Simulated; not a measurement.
C46H52 rod of 10 cages (charge 0, multiplicity 1)

All values below come from PBE0-D3(BJ)/def2-SVP // PBE-D3(BJ)/def2-SVP.

```yaml
HOMO: -6.53 eV
dipole_moment: 0.000 e·Å
LUMO: 1.37 eV
HOMO–LUMO gap: 7.91 eV
total_energy: -1781.3316 Ha
```

Bonded distances (Å): C1–C2 1.540, C1–C29 1.537, C1–H47 1.112, C1–H48 1.111, C2–C3 1.540, C2–C27 1.538, C2–H49 1.111, C3–C4 1.537, C3–H50 1.112, C3–H51 1.111, C4–C5 1.547, C4–C37 1.544, C4–H52 1.113, C5–C6 1.534, C5–C29 1.546, C5–H53 1.113, C6–C7 1.537, C6–H54 1.112, C6–H55 1.112, C7–C8 1.536, C7–C30 1.552, C7–C38 1.553, C8–C9 1.536, C8–H56 1.113, C8–H57 1.113, C9–C10 1.536, C9–C32 1.552, C9–C40 1.552, C10–C11 1.536, C10–H58 1.113, C10–H59 1.113, C11–C12 1.536, C11–C34 1.552, C11–C42 1.552, C12–C13 1.536, C12–H60 1.113, C12–H61 1.113, C13–C14 1.539, C13–C36 1.554, C13–C44 1.555, C14–C15 1.539, C14–H62 1.112, C14–H63 1.112, C15–C16 1.540, C15–C46 1.540, C15–H64 1.111, C16–C17 1.537, C16–H65 1.112, C16–H66 1.112, C17–C18 1.547, C17–C36 1.544, C17–H67 1.113, C18–C19 1.533, C18–C45 1.547, C18–H68 1.113, C19–C20 1.537, C19–H69 1.112, C19–H70 1.113, C20–C21 1.535, C20–C35 1.552, C20–C43 1.552, C21–C22 1.535, C21–H71 1.113, C21–H72 1.113, C22–C23 1.535, C22–C33 1.552, C22–C41 1.552, C23–C24 1.535, C23–H73 1.113, C23–H74 1.113, C24–C25 1.535, C24–C31 1.552, C24–C39 1.552, C25–C26 1.535, C25–H75 1.113, C25–H76 1.113, C26–C27 1.539, C26–C28 1.555, C26–C37 1.555, C27–H77 1.112, C27–H78 1.112, C28–C29 1.544, C28–C30 1.539, C28–H79 1.114, C29–H80 1.113, C30–C31 1.539, C30–H81 1.114, C31–C32 1.539, C31–H82 1.114, C32–C33 1.538, C32–H83 1.114, C33–C34 1.539, C33–H84 1.114, C34–C35 1.538, C34–H85 1.114, C35–C36 1.540, C35–H86 1.114, C36–H87 1.114, C37–C38 1.539, C37–H88 1.114, C38–C39 1.539, C38–H89 1.114, C39–C40 1.538, C39–H90 1.114, C40–C41 1.539, C40–H91 1.114, C41–C42 1.538, C41–H92 1.114, C42–C43 1.539, C42–H93 1.114, C43–C44 1.538, C43–H94 1.114, C44–C45 1.544, C44–H95 1.114, C45–C46 1.537, C45–H96 1.113, C46–H97 1.111, C46–H98 1.112. Angles (°): C2–C1–C29 109.6, C2–C1–H47 110.1, C2–C1–H48 110.1, C29–C1–H47 110.0, C29–C1–H48 110.0, H47–C1–H48 106.9, C1–C2–C3 109.3, C1–C2–C27 109.2, C1–C2–H49 109.7, C3–C2–C27 109.3, C3–C2–H49 109.7, C27–C2–H49 109.7, C2–C3–C4 109.6, C2–C3–H50 110.1, C2–C3–H51 110.1, C4–C3–H50 110.0, C4–C3–H51 110.0, H50–C3–H51 106.9, C3–C4–C5 110.7, C3–C4–C37 110.4, C3–C4–H52 109.8, C5–C4–C37 108.3, C5–C4–H52 108.9, C37–C4–H52 108.8, C4–C5–C6 110.4, C4–C5–C29 108.3, C4–C5–H53 108.9, C6–C5–C29 110.5, C6–C5–H53 109.8, C29–C5–H53 109.0, C5–C6–C7 110.8, C5–C6–H54 110.1, C5–C6–H55 110.1, C7–C6–H54 109.4, C7–C6–H55 109.4, H54–C6–H55 106.9, C6–C7–C8 111.8, C6–C7–C30 109.5, C6–C7–C38 109.4, C8–C7–C30 109.6, C8–C7–C38 109.6, C30–C7–C38 106.8, C7–C8–C9 111.7, C7–C8–H56 109.5, C7–C8–H57 109.5, C9–C8–H56 109.6, C9–C8–H57 109.6, H56–C8–H57 106.8, C8–C9–C10 111.8, C8–C9–C32 109.5, C8–C9–C40 109.5, C10–C9–C32 109.6, C10–C9–C40 109.5, C32–C9–C40 106.9, C9–C10–C11 111.8, C9–C10–H58 109.5, C9–C10–H59 109.5, C11–C10–H58 109.6, C11–C10–H59 109.6, H58–C10–H59 106.8, C10–C11–C12 111.8, C10–C11–C34 109.4, C10–C11–C42 109.6, C12–C11–C34 109.6, C12–C11–C42 109.5, C34–C11–C42 106.9, C11–C12–C13 111.8, C11–C12–H60 109.6, C11–C12–H61 109.6, C13–C12–H60 109.4, C13–C12–H61 109.5, H60–C12–H61 106.8, C12–C13–C14 111.6, C12–C13–C36 109.4, C12–C13–C44 109.5, C14–C13–C36 109.7, C14–C13–C44 109.5, C36–C13–C44 106.9, C13–C14–C15 110.8, C13–C14–H62 109.4, C13–C14–H63 109.3, C15–C14–H62 110.2, C15–C14–H63 110.2, H62–C14–H63 106.8, C14–C15–C16 109.2, C14–C15–C46 109.3, C14–C15–H64 109.7, C16–C15–C46 109.2, C16–C15–H64 109.7, C46–C15–H64 109.7, C15–C16–C17 109.6, C15–C16–H65 110.1, C15–C16–H66 110.1, C17–C16–H65 110.0, C17–C16–H66 110.0, H65–C16–H66 106.9, C16–C17–C18 110.6, C16–C17–C36 110.5, C16–C17–H67 109.7, C18–C17–C36 108.3, C18–C17–H67 108.9, C36–C17–H67 108.7, C17–C18–C19 110.4, C17–C18–C45 108.3, C17–C18–H68 109.0, C19–C18–C45 110.4, C19–C18–H68 109.8, C45–C18–H68 108.9, C18–C19–C20 110.8, C18–C19–H69 110.2, C18–C19–H70 110.2, C20–C19–H69 109.4, C20–C19–H70 109.3, H69–C19–H70 106.9, C19–C20–C21 111.7, C19–C20–C35 109.4, C19–C20–C43 109.6, C21–C20–C35 109.7, C21–C20–C43 109.5, C35–C20–C43 106.8, C20–C21–C22 111.7, C20–C21–H71 109.5, C20–C21–H72 109.6, C22–C21–H71 109.5, C22–C21–H72 109.6, H71–C21–H72 106.8, C21–C22–C23 111.6, C21–C22–C33 109.5, C21–C22–C41 109.6, C23–C22–C33 109.6, C23–C22–C41 109.5, C33–C22–C41 106.9, C22–C23–C24 111.7, C22–C23–H73 109.5, C22–C23–H74 109.5, C24–C23–H73 109.6, C24–C23–H74 109.6, H73–C23–H74 106.8, C23–C24–C25 111.7, C23–C24–C31 109.5, C23–C24–C39 109.6, C25–C24–C31 109.6, C25–C24–C39 109.6, C31–C24–C39 106.9, C24–C25–C26 111.8, C24–C25–H75 109.6, C24–C25–H76 109.5, C26–C25–H75 109.5, C26–C25–H76 109.5, H75–C25–H76 106.8, C25–C26–C27 111.5, C25–C26–C28 109.5, C25–C26–C37 109.5, C27–C26–C28 109.7, C27–C26–C37 109.7, C28–C26–C37 106.9, C2–C27–C26 110.7, C2–C27–H77 110.3, C2–C27–H78 110.2, C26–C27–H77 109.4, C26–C27–H78 109.3, H77–C27–H78 106.8, C26–C28–C29 109.6, C26–C28–C30 109.6, C26–C28–H79 108.2, C29–C28–C30 111.5, C29–C28–H79 109.1, C30–C28–H79 108.8, C1–C29–C5 110.6, C1–C29–C28 110.4, C1–C29–H80 109.7, C5–C29–C28 108.3, C5–C29–H80 109.0, C28–C29–H80 108.8, C7–C30–C28 109.8, C7–C30–C31 109.6, C7–C30–H81 108.2, C28–C30–C31 111.4, C28–C30–H81 108.9, C31–C30–H81 108.9, C24–C31–C30 109.6, C24–C31–C32 109.7, C24–C31–H82 108.2, C30–C31–C32 111.4, C30–C31–H82 109.0, C32–C31–H82 108.9, C9–C32–C31 109.6, C9–C32–C33 109.6, C9–C32–H83 108.2, C31–C32–C33 111.5, C31–C32–H83 108.9, C33–C32–H83 109.0, C22–C33–C32 109.5, C22–C33–C34 109.6, C22–C33–H84 108.2, C32–C33–C34 111.5, C32–C33–H84 109.0, C34–C33–H84 108.9, C11–C34–C33 109.6, C11–C34–C35 109.6, C11–C34–H85 108.2, C33–C34–C35 111.4, C33–C34–H85 108.9, C35–C34–H85 109.1, C20–C35–C34 109.5, C20–C35–C36 109.7, C20–C35–H86 108.2, C34–C35–C36 111.5, C34–C35–H86 109.0, C36–C35–H86 108.9, C13–C36–C17 109.6, C13–C36–C35 109.5, C13–C36–H87 108.1, C17–C36–C35 111.5, C17–C36–H87 109.1, C35–C36–H87 108.8, C4–C37–C26 109.6, C4–C37–C38 111.5, C4–C37–H88 109.1, C26–C37–C38 109.5, C26–C37–H88 108.2, C38–C37–H88 108.8, C7–C38–C37 109.8, C7–C38–C39 109.6, C7–C38–H89 108.2, C37–C38–C39 111.4, C37–C38–H89 108.9, C39–C38–H89 109.0, C24–C39–C38 109.6, C24–C39–C40 109.6, C24–C39–H90 108.2, C38–C39–C40 111.5, C38–C39–H90 109.0, C40–C39–H90 108.9, C9–C40–C39 109.7, C9–C40–C41 109.6, C9–C40–H91 108.2, C39–C40–C41 111.4, C39–C40–H91 108.9, C41–C40–H91 109.0, C22–C41–C40 109.6, C22–C41–C42 109.6, C22–C41–H92 108.1, C40–C41–C42 111.5, C40–C41–H92 109.0, C42–C41–H92 109.0, C11–C42–C41 109.6, C11–C42–C43 109.6, C11–C42–H93 108.2, C41–C42–C43 111.4, C41–C42–H93 108.9, C43–C42–H93 109.0, C20–C43–C42 109.6, C20–C43–C44 109.8, C20–C43–H94 108.2, C42–C43–C44 111.4, C42–C43–H94 108.9, C44–C43–H94 109.0, C13–C44–C43 109.5, C13–C44–C45 109.7, C13–C44–H95 108.1, C43–C44–C45 111.5, C43–C44–H95 108.9, C45–C44–H95 109.1, C18–C45–C44 108.3, C18–C45–C46 110.6, C18–C45–H96 108.9, C44–C45–C46 110.4, C44–C45–H96 108.7, C46–C45–H96 109.8, C15–C46–C45 109.6, C15–C46–H97 110.1, C15–C46–H98 110.2, C45–C46–H97 109.9, C45–C46–H98 110.1, H97–C46–H98 106.9.
Charge 0, spin multiplicity 1.
